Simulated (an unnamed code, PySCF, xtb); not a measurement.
Reaction R1 → P1, each structure at its B3LYP-D3(BJ)/def2-TZVP stationary point, reached from a drawn start; harmonic modes at that level show minima.
R1, FGe2H7O (SMILES F.[GeH3][O][GeH3]) (charge 0, multiplicity 1, Z-matrix in Å and degrees):
```
O
Ge 1 1.8034
Ge 1 1.8034 2 127.41
H 3 1.5298 1 104.89 2 -179.86
H 2 1.5299 1 104.90 3 179.82
H 2 1.5384 5 112.68 1 -116.90
H 3 1.5384 4 112.68 1 116.90
H 2 1.5384 5 112.68 6 -126.22
H 3 1.5384 4 112.68 7 126.23
H 1 1.6168 2 116.30 5 -0.42
F 10 0.9523 3 146.20 4 0.44
```
P1, FGe2H7O (SMILES [F][GeH3].[OH][GeH3]) (charge 0, multiplicity 1):
```xyz
11

Ge    -1.4929    -0.7001     1.4888
H     -0.9738    -1.6651     0.4200
H     -2.5377     0.2924     0.9767
H     -1.9262    -1.4187     2.7742
F     -0.0956     0.2691     1.9871
Ge     1.4009     0.3760    -1.6165
H      2.7339     1.1298    -1.4434
H      0.8963     0.4519    -3.0625
H      1.5627    -1.0888    -1.1596
O      0.1139     1.1702    -0.6548
H      0.3185     1.1832     0.2901
```

P less R. No zero-point or thermal terms; no spin–orbit coupling. One arrangement of each flexible species, with no search for the lowest. No counterpoise correction.

Cores are frozen in the correlated methods. In cc and def2 sets filled d and f shells under p-block atoms count as core.

Codes used: the unnamed code with Gaussian orbitals; PySCF for the D3/D4 terms; xtb for the GFN methods. All values are computed, each at the level named.

The comparison value is -0.032 eV (CCSD(T)/aug-cc-pVTZ). It is a level with limits of its own, not the exact answer.

### Question
Order these levels by how close they come to the comparison value for the reaction energy, closest first: revPBE-D4/def2-TZVPPD, r2SCAN-D4/def2-TZVPPD, GFN2-xTB, HF/aug-cc-pVTZ. Give each level's value less the comparison value.

### Answer
revPBE-D4/def2-TZVPPD (0.004 eV), r2SCAN-D4/def2-TZVPPD (-0.024 eV), HF/aug-cc-pVTZ (-0.100 eV), GFN2-xTB (-0.908 eV)
